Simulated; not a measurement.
Input (RI-MP2/aug-cc-pV(T+d)Z):
A basis named .json is the Basis Set Exchange file of that set.

Input:
```yaml
crystal:
  periodic: [false, false, false]
  atoms:
    - {symbol: P, position_ang: [-0.04451031, -0.04178901, -0.47896848]}
    - {symbol: O, position_ang: [-0.07894962, 0.02476391, 1.00249301]}
    - {symbol: H, position_ang: [1.29925152, 0.42872386, -0.83541683]}
basis:
  gaussian:
    orbitals: aug-cc-pV_T+d_Z.json
    fitting: {mean_field: def2-universal-jkfit, correlation: aug-cc-pVTZ-RIFIT.json}
magnetization: {spin_polarized: true, initial_magnetization: 2}
correlation: {method: mp2, electrons: outside_noble_gas}
```

End of the output:

```
integrals: 0.04 GiB planned
223 factors; integrals over basis functions are off by at most 1.2e0 eV
299 factors; integrals over basis functions are off by at most 7.1e-1 eV
mean field: 0.19 GiB planned
mean field evaluation 1: about -11321.3071 eV, gradient 2.6e1 eV
mean field evaluation 2: about -11322.1123 eV, gradient 2.5e1 eV
mean field evaluation 4: about -11324.3708 eV, gradient 1.3e0 eV
mean field evaluation 8: about -11324.4912 eV, gradient 4.2e-1 eV
mean field evaluation 16: about -11322.9946 eV, gradient 7.5e-5 eV
mean field evaluation 32: about -11324.5185 eV, gradient 1.6e-1 eV
mean field -11324.51978820 eV, -416.1684261811 hartree, gradient 1.5e-6 eV, S^2 2.071095; 9 other end points of the search recorded, 0 dependent functions left out
6 core orbitals not correlated
reference -11324.51978820 eV, -416.1684261811 hartree; 7, 5 occupied and 111, 113 virtual orbitals, 299 factors
second order -9.29681516 eV of doubles, -0.00000000 eV of singles
Total energy: -11333.81660336 eV, -416.5100778365 hartree
```

This state (charge 0, triplet) is run at the relaxed geometry of the species with charge 0 and multiplicity 1, and is a spin state other than that species' own.
